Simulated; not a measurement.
MoO naphthalocyanine (C48H24MoN8O). Charge 0, multiplicity 1. Geometry r2SCAN-D4/def2-SVP.

Cartesian coordinates in Å:
```
C -7.201 4.038 3.651
C -6.773 3.451 4.869
C -5.601 2.723 4.917
C -4.797 2.548 3.755
C -3.592 1.800 3.796
C -2.853 1.673 2.635
C -3.281 2.270 1.412
C -4.454 2.994 1.336
C -5.234 3.150 2.512
C -6.448 3.891 2.504
C -2.293 1.908 0.407
N -2.448 2.162 -0.881
C -1.643 1.734 -1.839
N -0.446 1.063 -1.685
C 0.056 0.723 -2.925
N 1.152 0.028 -3.179
C 1.897 -0.569 -2.265
N 1.709 -0.590 -0.890
C 2.606 -1.478 -0.325
N 2.739 -1.768 0.953
C 1.931 -1.301 1.895
N 0.835 -0.471 1.745
C 0.233 -0.296 2.979
N -0.880 0.368 3.258
C -1.596 1.002 2.352
N -1.281 1.182 1.017
C 1.000 -1.009 3.984
C 0.827 -1.155 5.348
C 1.757 -1.948 6.067
C 1.645 -2.129 7.475
C 2.554 -2.902 8.168
C 3.623 -3.535 7.485
C 3.765 -3.385 6.121
C 2.850 -2.596 5.369
C 2.990 -2.437 3.967
C 2.075 -1.646 3.298
C 3.445 -2.034 -1.374
C 4.483 -2.944 -1.340
C 5.130 -3.281 -2.557
C 6.213 -4.205 -2.591
C 6.836 -4.528 -3.779
C 6.405 -3.942 -4.996
C 5.359 -3.041 -5.004
C 4.691 -2.681 -3.801
C 3.615 -1.755 -3.800
C 3.015 -1.440 -2.597
C -0.846 1.226 -3.946
C -0.802 1.176 -5.327
C -1.853 1.783 -6.061
C -1.868 1.767 -7.485
C -2.895 2.357 -8.194
C -3.962 2.995 -7.511
C -3.984 3.031 -6.132
C -2.944 2.434 -5.363
C -2.962 2.464 -3.946
C -1.921 1.867 -3.258
H -8.132 4.613 3.626
H -7.379 3.573 5.772
H -5.269 2.268 5.855
H -3.255 1.337 4.728
H -4.776 3.440 0.391
H -6.776 4.345 1.563
H -0.005 -0.667 5.863
H 0.820 -1.638 8.000
H 2.452 -3.029 9.250
H 4.337 -4.146 8.046
H 4.590 -3.872 5.592
H 3.807 -2.926 3.429
H 4.803 -3.394 -0.396
H 6.543 -4.656 -1.651
H 7.667 -5.241 -3.786
H 6.908 -4.205 -5.932
H 5.025 -2.587 -5.942
H 3.272 -1.299 -4.734
H 0.025 0.681 -5.844
H -1.043 1.275 -8.010
H -2.888 2.336 -9.288
H -4.770 3.460 -8.084
H -4.807 3.522 -5.603
H -3.781 2.952 -3.410
Mo 0.577 0.856 0.114
O 1.476 2.257 0.231
```

In the def2 sets Mo takes a core potential, while STO-3G treats all electrons; there is no spin–orbit coupling. Single mean-field runs in def2-SVP, def2-TZVP are fitted with def2-universal-jkfit. The restricted singlet is unstable towards broken spin symmetry in Hartree–Fock (as tested in another run); at HF/STO-3G, PBE-D4/def2-SVP, PBE-D4/def2-TZVP, PBE0-D4/def2-SVP and others this wasn't settled.

Estimate the orbital energies around the gap (eV) with HF/STO-3G, PBE-D4/def2-SVP, PBE-D4/def2-TZVP, PBE0-D4/def2-SVP, PBE0-D4/def2-TZVP.


| orbital | HF/STO-3G | PBE-D4/def2-SVP | PBE-D4/def2-TZVP | PBE0-D4/def2-SVP | PBE0-D4/def2-TZVP |
| --- | --- | --- | --- | --- | --- |
| HOMO−5 | -6.41 | -6.16 | -6.24 | -7.17 | -7.15 |
| HOMO−4 | -6.19 | -5.69 | -5.73 | -6.59 | -6.58 |
| HOMO−3 | -6.17 | -5.68 | -5.72 | -6.59 | -6.58 |
| HOMO−2 | -6.17 | -5.64 | -5.68 | -6.54 | -6.53 |
| HOMO−1 | -5.16 | -4.59 | -4.61 | -5.03 | -4.99 |
| HOMO | -3.16 | -3.86 | -3.90 | -4.98 | -4.97 |
| LUMO | 2.19 | -3.52 | -3.56 | -3.09 | -3.08 |
| LUMO+1 | 2.27 | -3.50 | -3.54 | -3.08 | -3.07 |
| LUMO+2 | 4.40 | -2.69 | -2.75 | -1.99 | -2.01 |
| LUMO+3 | 4.99 | -2.51 | -2.61 | -1.78 | -1.84 |
| LUMO+4 | 5.08 | -2.37 | -2.45 | -1.63 | -1.68 |
| LUMO+5 | 5.08 | -2.35 | -2.44 | -1.62 | -1.67 |

Cost: 5 timed runs behind this (inputs of 82 atoms) took 8 to 33 s of wall time each (median 15 s), on one NVIDIA H100 GPU, with 11 threads of AMD EPYC 7R13. Of these: PBE-D4/def2-SVP single point, 12 s; PBE0-D4/def2-SVP single point, 15 s; PBE-D4/def2-TZVP single point, 24 s; PBE0-D4/def2-TZVP single point, 33 s. Launch command: `dft run in.yaml --threads 11 --pin off --events-out ev --progress --plain --max-ram 174080MiB --backend cuda --devices 0, --max-vram 75GiB`. Each time covers all that its run computed. The hosts were shared, so the times are rough. The program was a development build.
